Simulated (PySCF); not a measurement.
An unknown shows these calculated signals:

¹H NMR (500 MHz, computed): δ 5.72 (q, 2H), 5.06 (m, 2H), 4.87 (m, 2H), 3.47 (t, 3H).

¹³C{¹H} NMR (computed): δ 80.7 (CH2).

- PBE0/pcSseg-1 with gauge-including orbitals
- geometry: GFN2-xTB
- run in PySCF 2.14
- one averaged value for each set of equivalent atoms, relativity neglected, single conformer, in vacuum

Chemical shifts δ = σref − σ; TMS for ¹H (31.72 ppm) and ¹³C (186.93 ppm), all at this level.

Q: Which of these does the molecule contain: a carboxylic acid, a Si–H bond, a CH3CH2 unit, a CF3 group?

A: 
- A carboxylic acid: no.
- A Si–H bond: yes (δH 5.06 (m)).
- A CH3CH2 unit: no.
- A CF3 group: no.

The data belong to SMILES O([SiH2]CF)[SiH2][SiH3], CH₉FOSi₃; they needn't prove each group on their own.

Carbon signals by region: 1 at 50–100 ppm.

Splittings by ¹⁹F in the carbon and heteronuclear signals aren't shown, as no couplings were computed. Shifts are as computed. Against solution values, carbons near 30 ppm lie about +3 ppm off and those near 130 ppm about +5 ppm. Of 1211 compounds with measured shifts, 218 miss one by over three times the rms of a fit or turn the order of signals round; such compounds aren't used in these exercises. Multiplicities follow the n + 1 count of equivalent neighbours, as no J values were calculated; m marks all less simple cases, F and P coupling included.

Timing: the PBE0/pcSseg-1 NMR shielding run behind this (15 atoms in its input) took 15 s of wall time on one thread (processor not recorded).
